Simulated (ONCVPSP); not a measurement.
# Cutoff test, protactinium (Pa), ONCV

```json
{"Element": "Pa", "Generator": "ONCVPSP 4.0.1", "Type": "optimised norm-conserving Vanderbilt (ONCV)", "Functional": "PBE", "Relativity": "scalar-relativistic", "Frozen core": "[Xe] 4f14 5d10", "Valence charge": "13", "Reference configuration": "5f2 6s2 6p6 6d1 7s1.75 7p0.25", "Partial waves": "6s+7s: rc 2.25 bohr, ncon 4, nbas 8, qcut 6 1/bohr, 2 projectors; 6p+7p: rc 2.90 bohr, ncon 3, nbas 6, qcut 4.6 1/bohr, 2 projectors; 6d: rc 2.85 bohr, ncon 4, nbas 9, qcut 4 1/bohr, 2 projectors, debl 0.9 Ha; 5f: rc 1.25 bohr, ncon 3, nbas 8, qcut 7.6 1/bohr, local", "Local potential": "the f channel", "Core correction": "Teter function, fcfact 5, rcfact 1.35"}
```

Problem. For each optimised wave give the share of its norm inside rc, the residual kinetic energy above qcut (Ha) and the cutoffs (Ha) for errors of 10, 1, 0.1 and 0.01 mHa per electron.

Solution.

```json
{"wave": "6s", "norm inside rc": "0.929", "residual KE": "3.1e-07", "10 mHa": "9.2", "1 mHa": "12.0", "0.1 mHa": "14.0", "0.01 mHa": "15.8"}
{"wave": "7s", "norm inside rc": "0.061", "residual KE": "3.6e-07", "10 mHa": "7.6", "1 mHa": "10.9", "0.1 mHa": "13.5", "0.01 mHa": "15.6"}
{"wave": "6p", "norm inside rc": "0.937", "residual KE": "5.9e-07", "10 mHa": "3.4", "1 mHa": "4.5", "0.1 mHa": "5.5", "0.01 mHa": "8.2"}
{"wave": "7p", "norm inside rc": "0.040", "residual KE": "2.7e-07", "10 mHa": "2.3", "1 mHa": "3.5", "0.1 mHa": "4.7", "0.01 mHa": "8.1"}
{"wave": "6d", "norm inside rc": "0.446", "residual KE": "2.0e-06", "10 mHa": "3.2", "1 mHa": "4.5", "0.1 mHa": "5.4", "0.01 mHa": "6.7"}
{"wave": "d projector 2", "norm inside rc": "0.125", "residual KE": "1.3e-05", "10 mHa": "3.6", "1 mHa": "4.8", "0.1 mHa": "5.8", "0.01 mHa": "8.9"}
{"wave": "5f", "norm inside rc": "0.394", "residual KE": "2.9e-02", "10 mHa": "46.5", "1 mHa": "180.8", "0.1 mHa": "308.7", "0.01 mHa": "not reached"}
```

The occupied waves need 181 Ha and 309 Ha for 1 and 0.1 mHa. Note: ghosts flagged at negative energy: s at -525.6 eV, p at -38.3 eV; GHOST(+) flagged for d at 62.8 eV. A true bound ghost makes a file unfit for plane-wave use. 1 of 4 tests not solved or not reliable.

Timing: the ONCVPSP run behind this needed 4.9 s of wall time on one thread (processor not recorded).
